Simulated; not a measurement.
Isolated molecules relaxed with PBE0-D4/def2-TZVP; ΔE leaves out vibrations. CCSD(T)/CBS is the MP2 limit (def2-TZVPP, def2-QZVPP) plus CCSD(T) − MP2 in def2-TZVPP, frozen cores. This one scheme is used for every species. Functionals use def2-TZVPP. def2 core potentials past Kr. For Te outer-core shells are correlated without core-valence functions, which leaves a few kJ/mol of doubt a bond. One conformer a species, not always the lowest. Close contacts that the SMILES don't draw, and that count in the energies: Te···Al 2.86 Å in `[CH3][AlH][CH2][TeH]`.

`B[TeH]` + `[CH3][AlH][CH3]` → `[CH3][AlH][CH2][TeH]` + BH₃  (formal exchange of groups at a Te–B bond)

`B[TeH]`:

Z-matrix (Å, degrees):
```
B
Te 1 2.099
H 1 1.189 2 120.6
H 1 1.191 2 116.2 3 -180.0
H 2 1.659 1 96.2 3 -0.0
```

`[CH3][AlH][CH3]`:

```xyz
10

C    -1.631    0.276   -0.496
Al   -0.126   -0.016    0.715
C     1.691   -0.249    0.036
H    -1.442    1.125   -1.162
H    -2.576    0.457    0.021
H    -1.771   -0.594   -1.149
H    -0.365   -0.084    2.290
H     1.768   -0.136   -1.048
H     2.379    0.466    0.499
H     2.072   -1.244    0.293
```

`[CH3][AlH][CH2][TeH]`:

Z-matrix (Å, degrees):
```
C
Al 1 1.955
H 1 1.093 2 111.8
H 1 1.093 2 112.4 3 121.5
H 1 1.096 2 110.4 3 -118.7
C 2 1.957 1 120.3 3 -137.0
Te 2 2.864 1 110.6 3 -82.3
H 2 1.589 1 123.9 3 48.2
H 6 1.091 2 118.4 1 -163.6
H 6 1.088 2 124.9 1 -16.0
H 7 1.658 2 88.1 1 -15.5
```

BH₃:

Cartesian coordinates in Å:
```
B 0.000 0.000 0.000
H -0.996 0.430 -0.498
H 0.425 -1.063 -0.337
H 0.570 0.633 0.835
```

| species | B2PLYP energy (Eh) |
| --- | --- |
| `B[TeH]` | -294.46576 |
| `[CH3][AlH][CH3]` | -322.69287 |
| `[CH3][AlH][CH2][TeH]` | -590.53973 |
| BH₃ | -26.58094 |

Task: Work out ΔE.

Result: ΔE = (-590.53973) + (-26.58094) − (-294.46576) − (-322.69287) = 0.03796 Eh = +1.03 eV. CCSD(T)/CBS gives +0.92 eV.

Largest T1 diagnostic among the species: 0.015.

From PBE to PBE0 (25 % exact exchange), in def2-TZVPP and without D4, ΔE moves by −0.03 eV. In def2-TZVPP, CCSD(T) changes the Hartree–Fock value by −0.03 eV (the triples alone add −0.01 eV) and MP2 changes it by −0.07 eV. The D4 term adds −0.10 eV with B3LYP and −0.06 eV with PBE0; it sums over pairs of atoms, weighted by their polarisabilities, and B3LYP, whose exchange is more repulsive, gets the larger term.

B3LYP here is the variant with VWN-RPA as its local correlation; programs differ in this.

Wall times of runs on species here (4 to 11 atoms): PBE0-D4/def2-TZVPP single point (4 runs), 0.45 to 3.4 s each on 2 to 4 threads; PBE0-D4/def2-TZVP relaxation (4 runs), 2 to 32 s each on 2 to 4 threads; MP2/def2-QZVPP single point (2 runs), 18 to 25 s each on 2 to 4 threads; CCSD(T)/def2-TZVPP single point (4 runs), 0.85 s to 3.5 min each on 2 to 4 threads; PBE0-D4/def2-TZVP vibrational analysis (3 runs), 3.5 to 90 s each on 2 threads; CCSD(T)/def2-QZVPP single point (2 runs), 4.6 s to 7.5 min each on 2 threads. The processor was Arm Neoverse V1 (where recorded). Some hosts were shared, so the times are rough. The program was a development build.
